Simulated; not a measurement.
Reactions of CH4BFOSi (`O=CB(F)[SiH3]`).

Isolated molecules relaxed with PBE0-D4/def2-TZVP; ΔE leaves out vibrations. CBS: MP2 limit from def2 TZ/QZ plus the TZ coupled-cluster correction, frozen cores. This one scheme is used for every species. Functionals use def2-TZVPP. For Ge outer-core shells are correlated without core-valence functions, which leaves a few kJ/mol of doubt a bond. Scalar relativity is left out up to krypton. Each species was taken in one conformer, which may not be the lowest.

| reaction | CCSD/CBS(def2) (eV) | HF/CBS(def2) (eV) | B2PLYP (eV) | CCSD(T)/CBS(def2) (eV) |
| --- | --- | --- | --- | --- |
| `O=CB(F)[SiH3]` + `NCF` → `FCN[SiH3]` + `O=CBF` | -0.65 | -0.79 | -0.66 | -0.63 |
| `O=CB(F)[SiH3]` + `B[S][AlH2]` → `F[B]([AlH2])[SiH3]` + `BSC=O` | 1.54 | 1.65 | 1.43 | 1.49 |
| `O=CB(F)[SiH3]` + `[Cl][GeH3]` → `O=[CH][GeH2][Cl]` + `FB[SiH3]` | 0.19 | 0.23 | 0.15 | 0.18 |
| `O=CB(F)[SiH3]` + `BO` → `OB[SiH3]` + `O=CBF` | 0.01 | -0.01 | 0.01 | 0.02 |
| `O=CB(F)[SiH3]` + `N[SiH3]` → `[SiH3]N[SiH3]` + `O=CBF` | -0.81 | -0.96 | -0.80 | -0.79 |
| `O=CB(F)[SiH3]` + `OB(S)Cl` → `[SiH3]OB(S)Cl` + `O=CBF` | -1.12 | -1.35 | -1.12 | -1.10 |
| `O=CB(F)[SiH3]` + `FC1N[SiH2]1` → `FC1([SiH3])N[SiH2]1` + `O=CBF` | -0.13 | -0.11 | -0.14 | -0.15 |
| `O=CB(F)[SiH3]` + `[GeH3][NH][GeH3]` → `O=CB[SiH3]` + `[F][GeH2][NH][GeH3]` | 0.54 | 0.62 | 0.46 | 0.49 |
| `O=CB(F)[SiH3]` + `N=C[SiH3]` → `O=CBF` + `N=C([SiH3])[SiH3]` | -0.10 | -0.11 | -0.12 | -0.12 |
| `O=CB(F)[SiH3]` + `NC(F)(F)S` → `O=CB(F)F` + `NC(F)([SiH3])S` | -2.10 | -2.01 | -2.09 | -2.10 |

Largest T1 diagnostic: 0.021, for `O=CB[SiH3]`.

Wall times of runs on species here (5 to 11 atoms): PBE0-D4/def2-TZVPP single point (26 runs), 0.6 to 6 s each on 2 to 4 threads; PBE0-D4/def2-TZVP vibrational analysis (25 runs), 13 s to 3.7 min each on 2 to 4 threads, plus one NVIDIA H100 GPU for one of the runs. They ran on various AMD EPYC, Arm Neoverse and Intel Xeon processors (where recorded). Some hosts and some GPUs were shared, so the times are rough. The program was a development build.
